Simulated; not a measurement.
Reaction (substitution at a C–C bond): `C#CCCCCCCC` + CH₃NH₂ → `CCCCNC` + `C#CCCC`

Gas-phase electronic energies from the program, PBE0-D4/def2-TZVP geometries. CCSD(T)/CBS is the MP2 limit (def2-TZVPP, def2-QZVPP) plus CCSD(T) − MP2 in def2-TZVPP, frozen cores. Functionals use def2-TZVPP. B3LYP here is the variant with VWN-RPA as its local correlation; programs differ in this. One conformer a species, not always the lowest.

| level | ΔE (kcal/mol) |
| --- | --- |
| r2SCAN-D4 | 3.4 |
| PBE0-D4 | 3.7 |
| B2PLYP | 3.3 |
| PBE | 2.8 |
| B3LYP | 2.6 |
| CCSD/def2-TZVPP | 4.2 |
| CCSD(T)/def2-TZVPP | 4.2 |
| MP2/def2-QZVPP | 4.9 |

Q: What does CCSD(T)/CBS give? (Best estimate.)

A: the program gave: +4.8 kcal/mol. The listed levels differ from it by -1.4, -1.1, -1.5, -2.0, -2.2, -0.6, -0.6, 0.1 kcal/mol.

Largest T1 diagnostic among the species: 0.010.

In def2-TZVPP, CCSD(T) changes the Hartree–Fock value by +1.4 kcal/mol (the triples alone add +0.1 kcal/mol) and MP2 changes it by +1.8 kcal/mol.

CCSD(T)/CBS has its own doubt, a few kJ/mol and more with outer-core shells, so smaller differences from it don't rank the levels.

Wall-clock times of runs on species here: PBE0-D4/def2-TZVP vibrational analysis (2 runs), 25 s to 2.6 min each. They ran on 2 to 4 threads of Arm Neoverse V1 (where recorded). Some shared hosts; development build.
